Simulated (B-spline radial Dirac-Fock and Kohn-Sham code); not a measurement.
**Rn⁷⁺: non-radiative channels of the N6 vacancy**

System: Rn⁷⁺ in the configuration [Xe] 4f14 5d10 6s1.

Method: independent-particle rates on relativistic LDA orbitals of the hole state (multipoles up to L = 3, Coulomb Auger matrix elements, transition energies from Dirac-Fock). Computed with a B-spline atomic structure program. Kinetic energies are configuration averages from the vacuum level; the two-hole energies are estimated from single-hole states.

```tsv
transition	kinetic energy (eV)	width (meV)	share (%)
N6-O4O4	21.34	26.4	37.7
N6-O4O5	25.87	38.2	54.5
N6-O5O5	30.81	3.80	5.4
N6-O4P1	66.25	1.28	1.8
N6-O5P1	70.92	0.369	0.5
```

The listed channels hold 100 % of the non-radiative rate. Summed by principal shells, of 0.0701 eV in all: NOO 97.6 %, NOP 2.4 %.
